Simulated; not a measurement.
Geometry optimisation, DFT PBE, scalar-relativistic, plane waves, PAW.

Input:

```yaml
crystal:
  lattice:
    - [6.98, 0.0, 0.0]
    - [0.0, 10.47, 0.0]
    - [0.0, 0.0, 18.235]
  atoms:
    - { symbol: Li, position: [0.25, 0.1666667, 0.0548396] }
    - { symbol: Li, position: [0.75, 0.1666667, 0.0548396] }
    - { symbol: Li, position: [0.25, 0.5, 0.0548396] }
    - { symbol: Li, position: [0.75, 0.5, 0.0548396] }
    - { symbol: Li, position: [0.25, 0.8333333, 0.0548396] }
    - { symbol: Li, position: [0.75, 0.8333333, 0.0548396] }
    - { symbol: Li, position: [0.0, 0.0, 0.1505347] }
    - { symbol: Li, position: [0.5, 0.0, 0.1505347] }
    - { symbol: Li, position: [0.0, 0.3333333, 0.1505347] }
    - { symbol: Li, position: [0.5, 0.3333333, 0.1505347] }
    - { symbol: Li, position: [0.0, 0.6666667, 0.1505347] }
    - { symbol: Li, position: [0.5, 0.6666667, 0.1505347] }
    - { symbol: Li, position: [0.25, 0.1666667, 0.2462298] }
    - { symbol: Li, position: [0.75, 0.1666667, 0.2462298] }
    - { symbol: Li, position: [0.25, 0.5, 0.2462298] }
    - { symbol: Li, position: [0.75, 0.5, 0.2462298] }
    - { symbol: Li, position: [0.25, 0.8333333, 0.2462298] }
    - { symbol: Li, position: [0.75, 0.8333333, 0.2462298] }
    - { symbol: Li, position: [0.0, 0.0, 0.3419249] }
    - { symbol: Li, position: [0.5, 0.0, 0.3419249] }
    - { symbol: Li, position: [0.0, 0.3333333, 0.3419249] }
    - { symbol: Li, position: [0.5, 0.3333333, 0.3419249] }
    - { symbol: Li, position: [0.0, 0.6666667, 0.3419249] }
    - { symbol: Li, position: [0.5, 0.6666667, 0.3419249] }
    - { symbol: Ca, position: [0.514023, 0.8359795, 0.4845078] }
basis:
  ecutwfc: 420.0
kpoints:
  mp_grid: { grid: [4, 3, 1] }
hamiltonian:
  xc: pbe
scf:
  occupations: { method: gaussian, width: 0.05 }
  lower_state_search: "off"
relax:
  f_tol: 0.03
  max_steps: 60
  adjacent_minimum: "off"
  constraints: [{ sites: [0, 1, 2, 3, 4, 5] }]
```

Command:

```bash
$ dft run input.yaml --threads 4 --pin off --max-ram 10240MiB --backend cpu --events-out ev --progress --plain --runs-dir out
```

Question: Where does it end, and by what steps?

Answer: The run converged. The force dipped under the threshold on the way, but the program's further checks kept it going. Limits of this set-up: coarse k mesh, thin slab, slab without dipole correction. After 10 steps the energy has fallen by 0.411 eV; Ca25 moved furthest, 1.27 Å. Joined: Li8–Li20 (3.49 → 2.98 Å), Li12–Li24 (3.49 → 2.99 Å), Li18–Ca25 (4.65 → 3.32 Å), Li20–Li22 (3.49 → 3.01 Å), Li22–Li24 (3.49 → 3.01 Å).

```csv
step,energy less start (eV),largest force component (eV/Å),accepted
0,0.0000,0.240,yes
1,-0.1454,0.135,yes
2,-0.2196,0.170,yes
3,-0.2823,0.163,yes
4,-0.3397,0.118,yes
5,-0.3882,0.068,yes
6,-0.4070,0.022,yes
7,-0.4070,0.022,yes
8,-0.4083,0.025,yes
9,-0.4101,0.015,yes
10,-0.4112,0.010,yes
```

```xyz
25
Lattice="6.9800 0.0000 0.0000 0.0000 10.4700 0.0000 0.0000 0.0000 18.2350" Properties=species:S:1:pos:R:3
Li 1.745 1.745 1.000
Li 5.235 1.745 1.000
Li 1.745 5.235 1.000
Li 5.235 5.235 1.000
Li 1.745 8.725 1.000
Li 5.235 8.725 1.000
Li 0.012 -0.079 2.834
Li 3.501 0.023 2.801
Li -0.064 3.492 2.514
Li 3.541 3.490 2.791
Li 0.010 7.058 2.833
Li 3.502 6.957 2.802
Li 1.555 1.938 4.220
Li 5.411 1.858 4.350
Li 1.557 5.045 4.223
Li 5.412 5.120 4.350
Li 1.835 8.722 4.571
Li 5.186 8.725 4.563
Li 0.055 0.039 6.220
Li 3.346 0.512 5.736
Li 0.071 3.489 6.326
Li 3.483 3.488 6.159
Li 0.052 6.941 6.223
Li 3.354 6.470 5.746
Ca 4.233 8.730 7.745
```

Whether the end is a true minimum wasn't checked by a vibrational analysis.

Run time: 68 s on 4 threads of Intel(R) Xeon(R) Platinum 8375C CPU @ 2.90GHz (Ice Lake), on a shared host, peak memory 2.1 GiB.
